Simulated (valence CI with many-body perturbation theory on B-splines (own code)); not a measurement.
**Missing levels of Bk⁵⁸⁺**

Computed by valence CI with perturbative core correlation (CI+MBPT): three valence electrons over a frozen Dirac-Fock core [Kr], radial functions for each j: 7 s, 7 p, 8 d, 6 f, 4 g, 1 h, with the one-electron correlation potential Σ1, the two-electron term Σ2, the three-electron term Σ3, Breit, model QED; selected CI, second order for the rest, scaled by the run's own slope (own B-spline code, finite nucleus).

No measured spectrum was set against this ion. As an estimate, large intervals hold to a few tenths of a per cent, small ones and those within an open d or f shell to about a per cent. Excitations out of the core, of the other parity, are not computed and may begin above about 199 eV (a cautious bound); beyond it only levels of the ground parity were kept, without lifetimes.

| Level | E (cm⁻¹) |
| --- | --- |
| (4d3/2^3) J=3/2 | 0 |
| (4d3/2^2 4d5/2) J=5/2 [a] | 583540 |
| (4d3/2^2 4d5/2) J=3/2 | 608460 |
| (4d3/2^2 4d5/2) J=9/2 | 631910 |
| (4d3/2^2 4d5/2) J=7/2 | ? |
| (4d3/2^2 4d5/2) J=1/2 | ? |
| (4d3/2^2 4d5/2) J=5/2 [b] | ? |
| (4d3/2 4d5/2^2) J=7/2 [a] | ? |
| (4d3/2 4d5/2^2) J=9/2 | 1232600 |
| (4d3/2 4d5/2^2) J=3/2 [a] | 1251600 |
| (4d3/2 4d5/2^2) J=1/2 | 1266100 |
| (4d3/2 4d5/2^2) J=5/2 [a] | 1267000 |
| (4d3/2 4d5/2^2) J=11/2 | ? |
| (4d3/2 4d5/2^2) J=7/2 [b] | ? |
| (4d3/2 4d5/2^2) J=5/2 [b] | 1315800 |
| (4d3/2 4d5/2^2) J=3/2 [b] | 1409600 |
| (4d5/2^3) J=9/2 | 1856400 |
| (4d5/2^3) J=3/2 | 1915400 |
| (4d5/2^3) J=5/2 | 1961400 |

Levels are named by their leading jj configuration (3d3/2^4 stands for four electrons in 3d with j = 3/2), which in mixed levels can hold well under half, so a name can repeat and another be missing. Letters in brackets count levels of one name in rising energy.

**Question.** The levels stand in rising order. What does the calculation give for the missing energies?

**Answer.** (4d3/2^2 4d5/2) J=7/2 633990; (4d3/2^2 4d5/2) J=1/2 634680; (4d3/2^2 4d5/2) J=5/2 [b] 745870; (4d3/2 4d5/2^2) J=7/2 [a] 1207200; (4d3/2 4d5/2^2) J=11/2 1276200; (4d3/2 4d5/2^2) J=7/2 [b] 1314200.

Cost: the run behind this needed 37 s (wall time) on one thread of Intel Xeon at 2.3 GHz. The host was shared with other jobs, which can slow a run.
